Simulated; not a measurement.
Reactions of `O[SiH](O)O[SiH2]F`.

Program: an electronic-structure code. Geometries: PBE0-D4/def2-TZVP. ΔE: electronic, gas phase. CCSD(T)/CBS is the MP2 limit (def2-TZVPP, def2-QZVPP) plus CCSD(T) − MP2 in def2-TZVPP, frozen cores. This one scheme is used for every species. Functionals use def2-TZVPP. Open shells (•) are unrestricted, without spin–orbit coupling. For Se outer-core shells are correlated without core-valence functions, which leaves a few kJ/mol of doubt a bond. Scalar relativity is left out up to krypton. One conformer a species, not always the lowest.

```
                                                         reaction  CCSD(T)/CBS(def2) (kJ/mol)
`O[SiH](O)O[SiH2]F` + `N[SiH3]` → `F[SiH2]N[SiH3]` + `O[SiH](O)O`                           ?
            `O[SiH](O)O[SiH2]F` + NH₃ → `N[SiH](O)O` + `O[SiH2]F`                           ?
                    `O[SiH](O)O[SiH2]F` → `O[SiH](O)O` + `F[SiH]`                         333
`O[SiH](O)O[SiH2]F` + `OC[SeH]` → `F[SiH2]OC[SeH]` + `O[SiH](O)O`                           ?
            `O[SiH](O)O[SiH2]F` + H–F → `O[SiH](F)O[SiH2]F` + H₂O                         -44
               `O[SiH](O)O[SiH2]F` → `[O][SiH](O)O`• + `F[SiH2]`•                         613
        `O[SiH](O)O[SiH2]F` + CH₃NH₂ → `CN[SiH](O)O` + `O[SiH2]F`                          62
            `O[SiH](O)O[SiH2]F` + H–F → `F[SiH2]F` + `O[SiH](O)O`                         -20
         `O[SiH](O)O[SiH2]F` + CH₃OH → `CO[SiH2]O[SiH](O)O` + H–F                          34
  `O[SiH](O)O[SiH2]F` + `OC(O)F` → `OC(F)O[SiH2]F` + `O[SiH](O)O`                          19
```

**Question.** Fill in the missing values. (Estimate.)

**Answer.** The program gave: `O[SiH](O)O[SiH2]F` + `N[SiH3]` → `F[SiH2]N[SiH3]` + `O[SiH](O)O`: +46.4 kJ/mol; `O[SiH](O)O[SiH2]F` + NH₃ → `N[SiH](O)O` + `O[SiH2]F`: +66.6 kJ/mol; `O[SiH](O)O[SiH2]F` + `OC[SeH]` → `F[SiH2]OC[SeH]` + `O[SiH](O)O`: +17.7 kJ/mol.

Largest T1 diagnostic: 0.015, for `F[SiH]`.

Wall times of runs on species here (2 to 15 atoms): PBE0-D4/def2-TZVPP single point (22 runs), 0.15 to 15 s each on 2 to 4 threads, plus one NVIDIA H100 GPU for one of the runs; PBE0-D4/def2-TZVP vibrational analysis (19 runs), 0.8 s to 2.2 min each on 2 to 4 threads, plus one NVIDIA H100 GPU for one of the runs. They ran on various AMD EPYC, Arm Neoverse and Intel Xeon processors (where recorded). Some hosts and some GPUs were shared, so the times are rough. The program was a development build.
